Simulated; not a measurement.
PBE against PBE0 for HfF4, multiplicity 1. Each level is taken at its own relaxed geometries (where no basis is named, def2-TZVP with def2 ECPs; DFT functionals carry a dispersion term only where D3 is named).

The structure compared is the lowest at PBE0 among those that both levels reach and that pass the checks made (modes over 15 cm⁻¹, clear bonding, no singlet with degenerate open orbitals and, where defined, T1 under 0.022 for singlets or 0.03 for open shells and <S²> within 0.1 of the pure value). Its geometry at PBE0:

```xyz
5

Hf     0.0000     0.0000     0.0000
F      1.2444     0.8921    -1.1203
F      0.9252    -1.1943     1.1476
F     -1.2283    -0.9738    -1.0688
F     -0.9413     1.2762     1.0416
```
Charge 0, spin multiplicity 1.

```csv
quantity,PBE,PBE0,PBE − PBE0
mean F–Hf bond (Å),1.912,1.897,+0.015
highest mode (cm⁻¹),651,678,-26
harmonic zero-point energy (kcal/mol),4.80,4.96,-0.16
```

The ab initio and DFT runs are restricted. Only some starts were tried; other isomers or loose complexes may lie lower. Modes are matched by rank, not by symmetry. 

PBE0 is itself an approximate functional, so these are differences between two approximations. Differences are taken before rounding.
Like structures have the same bonds, angles within 12° and torsions within 30°; open shells and d-metal species must also agree within 0.045 Å and 12 % in the top mode, and such a diatomic may not be both longer by over 0.015 Å and stiffer by over 3 % at one level, to screen out the grossest mismatches of electronic state.
Spin–orbit coupling is left out, which matters for heavy atoms.
Bonds are judged by distance (1.2 times the sum of covalent radii, 1.32 for bridging hydrogen, 1.5 where pieces are held stiffly; atoms across a flat four-ring of two O, N, S or halogen bridges, and doubly bridged s-block atoms, are not joined).
